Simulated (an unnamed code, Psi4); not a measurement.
Psi4 was given this input:
```
memory 2 GB

molecule {
0 2
  C    -2.13541674   -0.82242625    1.73381045
  C    -1.15626174   -0.73410498    0.56162028
  C    -1.90863189   -0.52017889   -0.74634691
  C    -0.15536817    0.38361761    0.79191418
  Ge    1.31350398    0.43652282   -0.60897067
  H    -2.83860807   -1.63850968    1.58182763
  H    -2.69809050    0.10465609    1.82660931
  H    -1.60406683   -0.99680103    2.66705419
  H    -0.60974982   -1.68334587    0.49740934
  H    -2.44637658    0.42595875   -0.72516022
  H    -1.20652226   -0.49966040   -1.58145739
  H    -2.62433031   -1.32129043   -0.91716601
  H     0.37901389    0.23887154    1.73334896
  H    -0.66223253    1.34783656    0.83822027
  H     2.48521998    1.21584634    0.08103298
  H     1.92768703   -1.00373722   -0.56064572
}

set basis sto-3g
set reference uhf
set scf_type pk
set puream true
set d_convergence 1e-8

energy('scf')
print_variables()
```

### Question
Convert this to an input for the unnamed code.

### Answer
One answer among several that fit: 
Unnamed-code input:
```yaml
crystal:
  periodic: [false, false, false]
  atoms:
    - {symbol: C, position_ang: [-2.13541674, -0.82242625, 1.73381045]}
    - {symbol: C, position_ang: [-1.15626174, -0.73410498, 0.56162028]}
    - {symbol: C, position_ang: [-1.90863189, -0.52017889, -0.74634691]}
    - {symbol: C, position_ang: [-0.15536817, 0.38361761, 0.79191418]}
    - {symbol: Ge, position_ang: [1.31350398, 0.43652282, -0.60897067]}
    - {symbol: H, position_ang: [-2.83860807, -1.63850968, 1.58182763]}
    - {symbol: H, position_ang: [-2.69809050, 0.10465609, 1.82660931]}
    - {symbol: H, position_ang: [-1.60406683, -0.99680103, 2.66705419]}
    - {symbol: H, position_ang: [-0.60974982, -1.68334587, 0.49740934]}
    - {symbol: H, position_ang: [-2.44637658, 0.42595875, -0.72516022]}
    - {symbol: H, position_ang: [-1.20652226, -0.49966040, -1.58145739]}
    - {symbol: H, position_ang: [-2.62433031, -1.32129043, -0.91716601]}
    - {symbol: H, position_ang: [0.37901389, 0.23887154, 1.73334896]}
    - {symbol: H, position_ang: [-0.66223253, 1.34783656, 0.83822027]}
    - {symbol: H, position_ang: [2.48521998, 1.21584634, 0.08103298]}
    - {symbol: H, position_ang: [1.92768703, -1.00373722, -0.56064572]}
basis:
  gaussian:
    orbitals: STO-3G
hamiltonian:
  xc: hf
magnetization: {spin_polarized: true, initial_magnetization: 1}
accuracy: high
```

Both were run: Psi4 gave -2207.753844 Eh and the unnamed code -2207.753844 Eh, 0.000 mEh apart.
